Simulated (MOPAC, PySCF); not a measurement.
Protons, H atoms and electrons added to or taken from COC=O. Gas-phase values, no solvent. One relaxed conformer stands for each flexible species; it need not be the lowest. Strings in code marks are SMILES.

Quantity: vertical detachment energy (energy after one electron is removed minus that of the parent at the parent's geometry), in eV. Levels without diffuse functions put anions too high.

Level 1: r2SCAN-D4/def2-TZVPD (PySCF)
Level 2: minus the HOMO energy of HF/6-31G* // r2SCAN-D4/def2-TZVPD (PySCF)
Level 3: minus the HOMO energy of PM6 // r2SCAN-D4/def2-TZVPD (MOPAC)
Level 4: minus the HOMO energy of r2SCAN-D4/def2-TZVPD (PySCF)

| species | level 2 | level 3 | level 4 |
|---|---|---|---|
| `[CH2-]OC=O` (not the most acidic site) | 0.93 | 1.74 | -1.65 |

**Question.** What does level 1 give for each?

**Answer.** 
- `[CH2-]OC=O` (not the most acidic site): 1.14
